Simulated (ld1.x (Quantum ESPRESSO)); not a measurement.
Se (Z = 34) TM semilocal: all-electron and pseudo phase curves

```
Element                 : selenium
Generator               : ld1.x (Quantum ESPRESSO) 7.5
Type                    : norm-conserving Troullier–Martins (semilocal form)
Functional              : BLYP
Relativity              : scalar-relativistic
Frozen core             : [Ar] 3d10
Valence charge          : 6
Reference configuration : 4s2 4p4
Partial waves           : 4p (bound): rc 1.40 bohr; 4s (bound): rc 1.45 bohr
Local potential         : the s channel
Core correction         : none
```

The phase is arctan(r·u′/u) with u = r·R(r), unwrapped; energies in Ry, scanned from -3 to 5 Ry. A pole is an energy at which the radial function vanishes at the test radius. The pseudo phase is shifted by a multiple of π to meet the all-electron one at the reference energy, and phase errors are pseudo minus all-electron; the curves can meet again beyond the range given. Levels narrower than the energy grid can be missing from the lists of poles.

For each channel, where are the poles, and over which energies does the pseudopotential scatter like the atom?

```tsv
channel	radius (bohr)	reference energy (Ry)	poles, all-electron	poles, pseudo	unbroken range about the reference energy with phases within 0.05 rad	phase error 1 Ry above the reference energy (rad)
s	1.60	-1.26	4.54	4.04	the whole range	-0.004
p	1.60	-0.47	none	none	the whole range	-0.012
```

Phases in the p channel:

| E (Ry) | all-electron | pseudo |
| --- | --- | --- |
| -3.00 | 1.109 | 1.103 |
| -2.52 | 1.053 | 1.047 |
| -2.04 | 0.978 | 0.973 |
| -1.56 | 0.873 | 0.869 |
| -1.08 | 0.720 | 0.718 |
| -0.60 | 0.490 | 0.490 |
| -0.12 | 0.154 | 0.153 |
| 0.36 | -0.258 | -0.266 |
| 0.84 | -0.634 | -0.651 |
| 1.32 | -0.905 | -0.928 |
| 1.80 | -1.086 | -1.112 |
| 2.28 | -1.208 | -1.237 |
| 2.76 | -1.294 | -1.325 |
| 3.24 | -1.359 | -1.392 |
| 3.72 | -1.408 | -1.444 |
| 4.20 | -1.448 | -1.487 |
| 4.68 | -1.480 | -1.523 |

Cost: the calculation behind this needed 3.5 s on one thread (processor not recorded).
